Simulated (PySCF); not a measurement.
Computed spin Hamiltonian

C8H7 (doublet state).
Structure used (GFN2-xTB), in Å, numbered top down from 1:
```xyz
15
C8H7 angstrom
C      4.1665    0.6057   -0.0909
C      2.9635    0.5913    0.1482
C      1.6768    0.6797    0.3999
C      0.4124    0.5272    0.6463
C     -0.2938   -0.8052    0.7224
C     -1.3360   -0.9288   -0.4007
C     -2.3732    0.0744   -0.2781
C     -3.2119    0.9177   -0.1473
H      5.1923    0.5474   -0.2951
H     -0.2402    1.3844    0.7858
H     -0.7976   -0.8834    1.6900
H      0.4313   -1.6166    0.6356
H     -1.7956   -1.9211   -0.3609
H     -0.8436   -0.8154   -1.3713
H     -3.9553    1.6507   -0.0482
```

The hyperfine couplings belong to this conformer and change with its torsions.

The species is `C#C/[C]=C\CCC#C` [radical].

Method used: UKS B3LYP, pcH-1 on C H, non-relativistic, mean-field spin-orbit, GIAO (PySCF 2.14.0). Isolated species at its GFN2-xTB geometry (one conformer only). The geometry wasn't refined by DFT: couplings that depend on bond lengths, twists or pyramidal angles can differ widely from those at the functional's own minimum. Stability of the SCF solution: not tested. ⟨S²⟩ is 0.777 where a pure state has 0.75.

* g1, g2, g3: 2.00136, 2.00220, 2.00282
* g_iso: 2.00212
* Form of g: rhombic: the two nearest values differ by 43 % of g3 − g1
* ⟨S²⟩: 0.7773 (exact 0.7500)
* α and β electrons: 28, 27
* HOMO–LUMO gap, α and β orbitals: 4.24, 4.29 eV
* Total energy: -308.87178 Eh

Isotropic coupling and dipolar principal values T1 to T3, in mT (MHz turned into mT with g_iso):

```json
{"atom": "C1", "isotope": "13C", "a_iso": "1.94", "T1": "-1.85", "T2": "-1.13", "T3": "2.98", "Mulliken spin population": "0.63"}
{"atom": "C2", "isotope": "13C", "a_iso": "-2.51", "T1": "-0.77", "T2": "-0.12", "T3": "0.89", "Mulliken spin population": "-0.27"}
{"atom": "C3", "isotope": "13C", "a_iso": "2.83", "T1": "-2.28", "T2": "-1.64", "T3": "3.92", "Mulliken spin population": "0.72"}
{"atom": "C4", "isotope": "13C", "a_iso": "-1.57", "T1": "-0.60", "T2": "0.21", "T3": "0.39", "Mulliken spin population": "-0.16"}
{"atom": "C5", "isotope": "13C", "a_iso": "2.32", "T1": "-0.21", "T2": "-0.19", "T3": "0.40", "Mulliken spin population": "0.05"}
{"atom": "C6", "isotope": "13C", "a_iso": "-0.23", "T1": "-0.01", "T2": "-0.01", "T3": "0.02", "Mulliken spin population": "0.00"}
{"atom": "C7", "isotope": "13C", "a_iso": "0.00", "T1": "-0.01", "T2": "0.00", "T3": "0.01", "Mulliken spin population": "0.00"}
{"atom": "C8", "isotope": "13C", "a_iso": "0.02", "T1": "-0.02", "T2": "-0.01", "T3": "0.03", "Mulliken spin population": "0.00"}
{"atom": "H9", "isotope": "1H", "a_iso": "-1.72", "T1": "-0.78", "T2": "-0.09", "T3": "0.87", "Mulliken spin population": "-0.03"}
{"atom": "H10", "isotope": "1H", "a_iso": "4.06", "T1": "-0.14", "T2": "-0.11", "T3": "0.25", "Mulliken spin population": "0.05"}
{"atom": "H11", "isotope": "1H", "a_iso": "-0.20", "T1": "-0.10", "T2": "-0.05", "T3": "0.15", "Mulliken spin population": "0.00"}
{"atom": "H12", "isotope": "1H", "a_iso": "-0.15", "T1": "-0.17", "T2": "-0.02", "T3": "0.19", "Mulliken spin population": "0.00"}
{"atom": "H13", "isotope": "1H", "a_iso": "0.13", "T1": "-0.03", "T2": "-0.02", "T3": "0.04", "Mulliken spin population": "0.00"}
{"atom": "H14", "isotope": "1H", "a_iso": "0.05", "T1": "-0.04", "T2": "-0.04", "T3": "0.08", "Mulliken spin population": "0.00"}
{"atom": "H15", "isotope": "1H", "a_iso": "-0.01", "T1": "-0.02", "T2": "-0.01", "T3": "0.03", "Mulliken spin population": "0.00"}
```

The largest Mulliken spin populations are on C3 (+0.72), C1 (+0.63), C2 (-0.27) and C4 (-0.16). The positive populations add up to 1.46 and the negative ones to -0.46, together 2S = 1.

Axes: g1 points within 1° of the C2–C3 bond.

Under fast tumbling the dipolar parts average out, and these isotropic splittings remain: 1 × 1H (H10, I = 1/2, 2 lines) with 4.06 mT, 1 × 1H (H9, I = 1/2, 2 lines) with 1.72 mT, 2 × 1H (H11/H12, I = 1/2, 3 lines) with 0.18 mT and 2 × 1H (H13/H14, I = 1/2, 3 lines) with 0.09 mT.

Class means assume fast exchange of nuclei equivalent by connectivity; if that motion is slow, each nucleus keeps its own coupling.

The 13C coupling of C3 (79.3 MHz) shows only in satellite lines or after enrichment, since that isotope makes up about 1.07 % of natural carbon.

The PySCF run behind this (15 atoms in its input) needed 2.7 min of wall time on one thread of Intel Xeon at 2.5 GHz, with a peak memory of 0.96 GiB. The host was shared with other jobs, which can slow a run.
